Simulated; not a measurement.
A structure relaxed at r2SCAN-D4/def2-SVP, charge 0, singlet:

```xyz
23

Sn   -0.0009   -0.0834    0.3461
H    -0.0039   -0.4994    2.0276
C     0.7550   -1.7787   -0.7913
C    -0.0675   -3.0518   -0.6067
H     1.8040   -1.9391   -0.4891
H     0.7798   -1.4735   -1.8519
H     0.3404   -3.8936   -1.1933
H    -0.0913   -3.3746    0.4475
H    -1.1141   -2.9149   -0.9262
C     1.2869    1.6478    0.0569
C     2.7294    1.4133    0.4992
H     0.8374    2.4920    0.6072
H     1.2391    1.9132   -1.0135
H     3.3582    2.3072    0.3417
H     2.7930    1.1585    1.5702
H     3.2009    0.5866   -0.0580
C    -2.0388    0.3837   -0.2600
C    -2.6641    1.5259    0.5373
H    -2.6347   -0.5397   -0.1604
H    -2.0111    0.6215   -1.3376
H    -3.6966    1.7394    0.2092
H    -2.7086    1.2965    1.6150
H    -2.0926    2.4631    0.4300
```

**Question.** Give its formula, name or SMILES and point group.

**Answer.** SnHEt3 (C₆H₁₆Sn). Point group C3 (tolerance 0.1 Å).

**Question.** Summarise the bond lengths by kind (pairs closer than 1.2 times the sum of covalent radii, bridged metal pairs left out).

**Answer.** 3 × C–Sn 2.18 Å; 3 × C–C 1.53 Å; 15 × C–H 1.10 Å; 1 × H–Sn 1.73 Å.

In the def2 sets Sn takes a core potential; there is no spin–orbit coupling.

The r2SCAN-D4/def2-SVP relaxation behind this (23 atoms in its input) needed 12 s of wall time on one NVIDIA H100 GPU, with 2 threads of AMD EPYC 7R13. Launch command: `dft run in.yaml --threads 2 --pin off --events-out ev --progress --plain --max-ram 32768MiB --backend cuda --devices 0, --max-vram 18GiB`. The host and GPU were shared with other jobs. The program was a development build.
